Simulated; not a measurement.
Reactions of CH₈Al₂Si (`[CH3][AlH][SiH2][AlH2]`).

Computed with an electronic-structure code on PBE0-D4/def2-TZVP structures; ΔE is electronic, products minus reactants. CCSD(T)/CBS adds triple-zeta CCSD(T) − MP2 to the extrapolated MP2 energy (def2 sets, frozen cores). This one scheme is used for every species. DFT in def2-TZVPP. def2 core potentials past Kr. For Ge, Se, Sn, Te outer-core shells are correlated without core-valence functions, which leaves a few kJ/mol of doubt a bond. Scalar relativity is left out up to krypton. Each species was taken in one conformer, which may not be the lowest. Close contacts that the SMILES don't draw, and that count in the energies: Al···Te 2.86 Å in `O=C[Te][SiH2][AlH2]`.

```json
{"reaction": "`[CH3][AlH][SiH2][AlH2]` + `NN([SiH3])[SiH3]` → `[CH3][AlH][N]([SiH3])[SiH3]` + `N[SiH2][AlH2]`", "HF/CBS(def2) (eV)": "-3.31", "PBE-D4 (eV)": "-2.77", "PBE0-D4 (eV)": "-2.91", "B2PLYP (eV)": "-3.14", "CCSD(T)/CBS(def2) (eV)": "-3.18"}
{"reaction": "`[CH3][AlH][SiH2][AlH2]` + H₂S → `[CH3][AlH][SiH2]S` + `[AlH3]`", "HF/CBS(def2) (eV)": "-0.47", "PBE-D4 (eV)": "-0.18", "PBE0-D4 (eV)": "-0.23", "B2PLYP (eV)": "-0.34", "CCSD(T)/CBS(def2) (eV)": "-0.32"}
{"reaction": "`[CH3][AlH][SiH2][AlH2]` + `C[SiH](S)Cl` → `[CH3][AlH][SiH](C)S` + `[AlH2][SiH2]Cl`", "HF/CBS(def2) (eV)": "0.33", "PBE-D4 (eV)": "0.46", "PBE0-D4 (eV)": "0.45", "B2PLYP (eV)": "0.42", "CCSD(T)/CBS(def2) (eV)": "0.43"}
{"reaction": "`[CH3][AlH][SiH2][AlH2]` + `O[SiH](O)[SiH3]` → `O[SiH]([SiH3])[O][AlH2]` + `[CH3][AlH][SiH3]`", "HF/CBS(def2) (eV)": "-1.78", "PBE-D4 (eV)": "-1.21", "PBE0-D4 (eV)": "-1.29", "B2PLYP (eV)": "-1.55", "CCSD(T)/CBS(def2) (eV)": "-1.48"}
{"reaction": "`[CH3][AlH][SiH2][AlH2]` + `O=C[Te][SiH3]` → `O=C[Te][SiH2][AlH2]` + `[CH3][AlH][SiH3]`", "HF/CBS(def2) (eV)": "0.14", "PBE-D4 (eV)": "-0.15", "PBE0-D4 (eV)": "-0.13", "B2PLYP (eV)": "-0.04", "CCSD(T)/CBS(def2) (eV)": "-0.13"}
{"reaction": "`[CH3][AlH][SiH2][AlH2]` + `C[CH2][GeH3]` → `[AlH2][CH2][GeH3]` + `[CH3][AlH][SiH2]C`", "HF/CBS(def2) (eV)": "-0.36", "PBE-D4 (eV)": "-0.17", "PBE0-D4 (eV)": "-0.21", "B2PLYP (eV)": "-0.33", "CCSD(T)/CBS(def2) (eV)": "-0.31"}
{"reaction": "`[CH3][AlH][SiH2][AlH2]` + `CO[SiH2]S` → `CO[SiH2][AlH][CH3]` + `[AlH2][SiH2]S`", "HF/CBS(def2) (eV)": "0.38", "PBE-D4 (eV)": "0.43", "PBE0-D4 (eV)": "0.43", "B2PLYP (eV)": "0.43", "CCSD(T)/CBS(def2) (eV)": "0.43"}
{"reaction": "`[CH3][AlH][SiH2][AlH2]` + `[SH][GeH3]` → `[CH3][AlH][S][GeH3]` + `[AlH2][SiH3]`", "HF/CBS(def2) (eV)": "-1.22", "PBE-D4 (eV)": "-0.97", "PBE0-D4 (eV)": "-1.03", "B2PLYP (eV)": "-1.13", "CCSD(T)/CBS(def2) (eV)": "-1.14"}
{"reaction": "`[CH3][AlH][SiH2][AlH2]` + `C[SiH](C)[SnH3]` → `C[SiH](C)[AlH2]` + `[CH3][AlH][SiH2][SnH3]`", "HF/CBS(def2) (eV)": "0.11", "PBE-D4 (eV)": "0.20", "PBE0-D4 (eV)": "0.19", "B2PLYP (eV)": "0.17", "CCSD(T)/CBS(def2) (eV)": "0.18"}
{"reaction": "`[CH3][AlH][SiH2][AlH2]` + H₂Se → `[CH3][AlH][SiH2][SeH]` + `[AlH3]`", "HF/CBS(def2) (eV)": "-0.55", "PBE-D4 (eV)": "-0.26", "PBE0-D4 (eV)": "-0.31", "B2PLYP (eV)": "-0.41", "CCSD(T)/CBS(def2) (eV)": "-0.41"}
```

Largest T1 diagnostic: 0.016, for `O=C[Te][SiH3]`.

Wall times of runs on species here (3 to 15 atoms): PBE-D4/def2-TZVPP single point (29 runs), 0.2 to 4 s each on 2 to 4 threads, plus one NVIDIA H100 GPU for 2 of the runs; PBE0-D4/def2-TZVPP single point (29 runs), 0.25 to 4.8 s each on 2 to 4 threads, plus one NVIDIA H100 GPU for 2 of the runs; PBE0-D4/def2-TZVP relaxation (29 runs), 0.6 s to 3.3 min each on 2 to 4 threads, plus one NVIDIA H100 GPU for 4 of the runs; CCSD(T)/def2-TZVPP single point (29 runs), 0.3 s to 17 min each on 2 to 4 threads, plus one NVIDIA H100 GPU for 4 of the runs; PBE0-D4/def2-TZVP vibrational analysis (21 runs), 2.9 s to 3.6 min each on 2 to 4 threads, plus one NVIDIA H100 GPU for 2 of the runs. They ran on various AMD EPYC, Arm Neoverse and Intel Xeon processors (where recorded). Some hosts and some GPUs were shared, and the program was a development build.
